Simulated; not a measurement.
Problem. Spin polarisation of the 5f13 shell in Md. Start: [Rn] 5f(up 6.5, down 6.5) 7s2; electrons of 5f are moved from spin down to spin up, other shells keep equal spins. Method: scalar-relativistic Kohn-Sham, PBE, spin-polarised, spherical densities, finite nucleus; Fermi nuclear charge, rms radius of each element as measured or else 0.836 A^(1/3) + 0.57 fm; computed with a radial shooting solver on a logarithmic mesh with Libxc functionals. Estimate the energy gained and the exchange splitting at a moment of 1 Bohr magnetons.

Solution. At moment 1 the spin-polarisation energy is -0.144 eV and the 5f exchange splitting 0.575 eV, that is 0.575 eV per Bohr magneton; E = -I m^2/4 would give I = 0.575 eV.

Timing: of two timed runs behind this, the shorter took 0.4 s of wall time and the longer 0.42 s, on one thread (processor not recorded).
